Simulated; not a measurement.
The radium ion Ra20+, configuration [Xe] 4f14 (the NIST ground configuration). All-electron calculation, Dirac Kohn-Sham, BLYP, spin-unpolarised, spherical densities, finite nucleus; Fermi nuclear charge, rms radius 5.7211 fm. Program: a radial shooting solver on a logarithmic mesh with Libxc functionals.

Normalised radial functions P(r) = r R(r) (large component), r in bohr:

r           4f5/2
0.0009653  0.0000
0.00144    0.0000
0.002148   0.0000
0.003179   0.0000
0.004743   0.0000
0.007075   0.0001
0.01056    0.0004
0.01562    0.0016
0.0233     0.0063
0.03477    0.0233
0.05145    0.0774
0.07676    0.2318
0.1145     0.5798
0.1708     1.1376
0.2528     1.6250
0.3771     1.5906
0.5626     0.9703
0.8327     0.3280
1.242      0.0439
1.853      0.0015

4f5/2: eigenvalue -702.57 eV, 0 radial nodes, <r> = 0.377 bohr, 90 % of the charge inside 0.586 bohr.

Timing: the calculation behind this needed 0.11 s (wall time) on one thread (processor not recorded).
